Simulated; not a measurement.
## A correction line for SPW92/def2-TZVPP: atomisation enthalpy at 298 K

The atomisation enthalpy at 298 K in kJ/mol of 7 N-containing molecules: x at SPW92/def2-TZVPP, y from tabulated heats of molecules and atoms (CRC Handbook of Chemistry and Physics). Shapes, held fixed at every level: PBE0-D4/def2-TZVP. Flexible molecules stand in one conformer, not always the lowest. Computed values hold a harmonic thermal term (PBE0-D4/def2-TZVP) and the atoms' spin-orbit lowering. Programs: an electronic-structure code.

| molecule | x (kJ/mol) | y (kJ/mol) |
| --- | --- | --- |
| C3H4N2 (pyrazole) | 4521 | 3788 |
| C3H7N (cyclopropylamine) | 4708 | 4072 |
| C4H5N (pyrrole) | 5063 | 4322 |
| C4H7N (isobutyronitrile) | 5534 | 4843 |
| C4H9NO (dimethylacetamide) | 6715 | ? |
| C4H9NO (isobutyramide) | 6757 | 5834 |
| C6H9N (2,5-dimethylpyrrole) | 7771 | 6696 |

Fit y = c + s·x to the known rows and predict y for C4H9NO (dimethylacetamide).


1. Means of the 6 rows: x = 5725.67, y = 4925.8.
2. Σ(Δx)² = 8209767, Σ(Δx·Δy) = 7212848, so the slope is 7212848/8209767 = 0.87857.
3. Intercept: 4925.8 − (0.87857) × 5725.67 = -104.6. The largest residual of the fit is 86.
4. C4H9NO (dimethylacetamide): -104.6 + 0.87857 × 6715 = 5795 kJ/mol.

The tabulated heats give 5779 kJ/mol, so the prediction is off by +16 kJ/mol, within the largest residual. Uncorrected, SPW92/def2-TZVPP misses it by +936 kJ/mol, and the other rows by 800 on average. The line removes about 100 % of this miss. Left out in turn, the other rows are missed by 66 kJ/mol on average.

Cost: 14 timed runs behind this (inputs of 9 to 16 atoms) took 0.75 s to 5.4 min of wall time each (median 36 s), on 2 to 4 threads of various AMD EPYC, Arm Neoverse and Intel Xeon processors (where recorded), plus one NVIDIA H100 GPU for 6 of the runs. Some hosts and some GPUs were shared, so the times are rough. The program was a development build.
